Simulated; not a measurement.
Reactions of `N=[C]([SeH])[InH2]`.

Computed with an electronic-structure code on PBE0-D4/def2-TZVP structures; ΔE is electronic, products minus reactants. CCSD(T)/CBS is the MP2 limit (def2-TZVPP, def2-QZVPP) plus CCSD(T) − MP2 in def2-TZVPP, frozen cores. This one scheme is used for every species, atoms too. For atomizations the MP2-based limit and the directly extrapolated one differ by several kJ/mol either way, and by 10 to 25 for some Ge, Se and Sn compounds, so smaller differences from it don't rank the levels. DFT in def2-TZVPP. Open shells (•) are unrestricted, without spin–orbit coupling. Spin–orbit coupling would lower the free atoms: a little for C; clearly for Se; strongly for In. Elements past krypton have def2 core potentials. Bonds to As, In, Se are less sure, by a few kJ/mol each and by 10 to 20 or more in all where they break to atoms, as the def2 sets lack core-valence functions. Scalar relativity is left out up to krypton. Each species was taken in one conformer, which may not be the lowest. Close contacts that the SMILES don't draw, and that count in the energies: In···N 2.43 Å in `NC[NH][InH2]`.

```csv
reaction,CCSD(T)/CBS(def2) (eV)
`N=[C]([SeH])[InH2]` + H₂Se → `[SeH][InH2]` + `N=C[SeH]`,-1.36
`N=[C]([SeH])[InH2]` + `[AsH3]` → `[AsH2][InH2]` + `N=C[SeH]`,-0.86
`N=[C]([SeH])[InH2]` + CH₃SH → `C[S][InH2]` + `N=C[SeH]`,-1.06
`N=[C]([SeH])[InH2]` + `NCN` → `NC[NH][InH2]` + `N=C[SeH]`,-0.59
`N=[C]([SeH])[InH2]` + NH₃ → `N=C(N)[SeH]` + `[InH3]`,?
`N=[C]([SeH])[InH2]` → C• + 4 H• + In• + N• + Se•,?
`N=[C]([SeH])[InH2]` + CH₃NH₂ → `C[NH][InH2]` + `N=C[SeH]`,-0.32
`N=[C]([SeH])[InH2]` + `NC([SiH3])[AsH2]` → `N[CH]([AsH2])[InH2]` + `N=C([SiH3])[SeH]`,0.11
`N=[C]([SeH])[InH2]` + HCl → `N=C(Cl)[SeH]` + `[InH3]`,0.52
`N=[C]([SeH])[InH2]` + `C=C(F)C[SiH3]` → `C=C(F)[CH2][InH2]` + `N=C([SiH3])[SeH]`,?
```

(1) Fill in the missing values. (Best estimate.)

Largest T1 diagnostic: 0.016, for `C[NH][InH2]`.

Results:

(1) The program gave: `N=[C]([SeH])[InH2]` + NH₃ → `N=C(N)[SeH]` + `[InH3]`: +0.08 eV; `N=[C]([SeH])[InH2]` → C• + 4 H• + In• + N• + Se•: +23.64 eV; `N=[C]([SeH])[InH2]` + `C=C(F)C[SiH3]` → `C=C(F)[CH2][InH2]` + `N=C([SiH3])[SeH]`: +0.01 eV.

Wall-clock times of runs on species here (2 to 12 atoms): PBE0-D4/def2-TZVPP single point (22 runs), 0.2 to 6 s each; PBE0-D4/def2-TZVP relaxation (22 runs), 0.65 s to 1.8 min each; MP2/def2-QZVPP single point (14 runs), 4.9 to 33 s each; PBE0-D4/def2-TZVP vibrational analysis (19 runs), 1.5 s to 3.7 min each. They ran on 2 to 4 threads of various AMD EPYC, Arm Neoverse and Intel Xeon processors (where recorded). Some hosts were shared, and the program was a development build.
